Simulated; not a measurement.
Basis-set series for CH$_{5}$B$_{2}$F (`BB(C)F`). Charge 0, multiplicity 1. The structure was optimised at the PBE0-D4/def2-TZVP level.

```
functional       basis  functions  energy (Eh)  HOMO (eV)  LUMO (eV)
   PBE0-D4    def2-SVP         81   -190.31092      -7.95      -1.84
   PBE0-D4  def2-TZVPP        194   -190.53170      -8.02      -1.96
   ωB97M-V    def2-SVP         81   -190.43900     -10.22       0.23
   ωB97M-V  def2-TZVPP        194   -190.66910     -10.31      -0.01
```

Give the rows for def2-QZVPP. (An estimate is asked.)

Computed: 
```json
{"functional": "PBE0-D4", "basis": "def2-QZVPP", "functions": "378", "energy (Eh)": "-190.54241", "HOMO (eV)": "-8.03", "LUMO (eV)": "-1.98"}
{"functional": "ωB97M-V", "basis": "def2-QZVPP", "functions": "378", "energy (Eh)": "-190.67923", "HOMO (eV)": "-10.32", "LUMO (eV)": "-0.09"}
```

Wall-clock times of runs on this molecule (9 atoms): PBE0-D4/def2-SVP single point, 0.65 s; PBE0-D4/def2-TZVP vibrational analysis, 75 s. They ran on 2 threads of AMD EPYC 7B13. The hosts were shared, and the program was a development build.
